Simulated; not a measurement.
`FC([SiH3])[TeH]` + `CCF` → `CC(F)[TeH]` + `FC[SiH3]`  (formal exchange of groups at a Te–C bond)

Program: an electronic-structure code. Geometries: PBE0-D4/def2-TZVP. ΔE: electronic, gas phase. CCSD(T)/CBS adds triple-zeta CCSD(T) − MP2 to the extrapolated MP2 energy (def2 sets, frozen cores). DFT in def2-TZVPP. def2 core potentials past Kr. For Te outer-core shells are correlated without core-valence functions, which leaves a few kJ/mol of doubt a bond.

```csv
level,ΔE (eV)
r2SCAN-D4,0.14
r2SCAN,0.14
```

(1) What does CCSD(T)/CBS give? (Best estimate.)

Largest T1 diagnostic among the species: 0.012.

## Answers

(1) The calculation gave: +0.15 eV. The listed levels differ from it by -0.01, -0.01 eV.

In def2-TZVPP, CCSD(T) changes the Hartree–Fock value by +0.04 eV (the triples alone add +0.01 eV) and MP2 changes it by +0.05 eV. Leaving LDA and LC-ωPBE aside and taking each functional with its dispersion term where it has one, the values, not all of them listed here, spread over 0.03 eV, from CAM-B3LYP-D4 to PBE-D4.

CCSD(T)/CBS has its own doubt, a few kJ/mol and more with outer-core shells, so smaller differences from it don't rank the levels.

Wall times of runs on species here (8 to 9 atoms): PBE0-D4/def2-TZVPP single point (4 runs), 1.6 to 3.7 s each; PBE0-D4/def2-TZVP vibrational analysis (4 runs), 30 s to 2.8 min each. They ran on 2 to 4 threads of Arm Neoverse V2 or virtual AMD Turin (where recorded). Some hosts were shared with other jobs. The program was a development build.
